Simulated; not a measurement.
Results at the PBE0-D4/def2-TZVP geometry: size of the dipole moment (B3LYP/def2-TZVPP) 1.27 D; HOMO energy (ωB97M-V/def2-TZVPP) -9.70 eV; size of the dipole moment (ωB97M-V/def2-TZVPP) 1.31 D.

Each molecule was computed in one conformer, which needn't be the lowest.

(1) Which molecule gave them?
A. `C=C[Si](O)(O)[SiH3]`
B. `CO[SiH2]C`
C. `CO[SiH](Br)O[SiH3]`
D. `C[SiH](O)O[SiH3]`

Results:

(1) A. The others give `CO[SiH](Br)O[SiH3]`: 1.28, -10.78, 1.30; `CO[SiH2]C`: 1.44, -10.31, 1.46; `C[SiH](O)O[SiH3]`: 0.38, -10.71, 0.38.

B3LYP here is the variant with VWN-RPA as its local correlation; programs differ in this.

Wall-clock time of a run on species here: PBE0-D4/def2-TZVP vibrational analysis, 1.8 min. It ran on 4 threads of Arm Neoverse V2. Shared host; development build.
